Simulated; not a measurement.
Computed with an electronic-structure code on PBE0-D4/def2-TZVP structures; ΔE is electronic, products minus reactants. CCSD(T)/CBS adds triple-zeta CCSD(T) − MP2 to the extrapolated MP2 energy (def2 sets, frozen cores). This one scheme is used for every species. DFT in def2-TZVPP. Each species was taken in one conformer, which may not be the lowest.

Consider the substitution at a C–S bond: `C=C([SiH3])SC` + `NBF` → `C=C([SiH3])NBF` + CH₃SH.

```csv
species,r2SCAN energy (Eh)
`C=C([SiH3])SC`,-806.72305
`NBF`,-181.33979
`C=C([SiH3])NBF`,-549.38350
CH₃SH,-438.67254
```

**Question.** Work out ΔE.

**Answer.** ΔE = (-549.38350) + (-438.67254) − (-806.72305) − (-181.33979) = 0.00680 Eh = +17.9 kJ/mol. CCSD(T)/CBS gives +19.8 kJ/mol.

Largest T1 diagnostic among the species: 0.013.

The D4 term adds +4.9 kJ/mol with B3LYP and +2.5 kJ/mol with PBE0; it sums over pairs of atoms, weighted by their polarisabilities, and B3LYP, whose exchange is more repulsive, gets the larger term. In def2-TZVPP, CCSD(T) changes the Hartree–Fock value by +10.5 kJ/mol (the triples alone add +2.9 kJ/mol) and MP2 changes it by +17.1 kJ/mol.

B3LYP here is the variant with VWN-RPA as its local correlation; programs differ in this.

Wall-clock times of runs on species here (6 to 13 atoms): PBE0-D4/def2-TZVPP single point (4 runs), 0.35 to 4.3 s each; CCSD(T)/def2-TZVPP single point (4 runs), 1.4 s to 17 min each. They ran on 2 to 4 threads of Arm Neoverse V2 or Intel Xeon 6975P-C (where recorded). Some hosts were shared with other jobs. The program was a development build.
